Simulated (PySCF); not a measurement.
Level of theory: PBE-D3(BJ)/def2-TZVP // B3LYP-D3(BJ)/def2-SVP in PySCF 2.14.0. All species are isolated molecules in the gas phase. One relaxed conformer stands for a flexible species; it need not be the lowest. Excitations are Tamm–Dancoff values on a coarser integration grid. The basis has no diffuse functions, so Rydberg states are missing or too high.

Reference species (SMILES): `c1c(c(oc1)F)B` (neutral, multiplicity 1).

HOMO–LUMO gap: 3.43 eV
S1 excitation (TDA): 4.12 eV
LUMO: -2.65 eV
S1–T1 gap (TDA): 1.05 eV

After one change: the HOMO–LUMO gap hardly moves; the S1 excitation (TDA) increases by 0.79 eV; the LUMO decreases by 0.18 eV; the S1–T1 gap (TDA) goes up by 0.89 eV.

What was changed between the two runs? The new species is one of these.
A. `Bc1cc(F)co1`
B. `Bc1ccc(F)o1`
C. `Bc1coc(F)c1`
D. `Bc1cocc1F`

B, `Bc1ccc(F)o1`
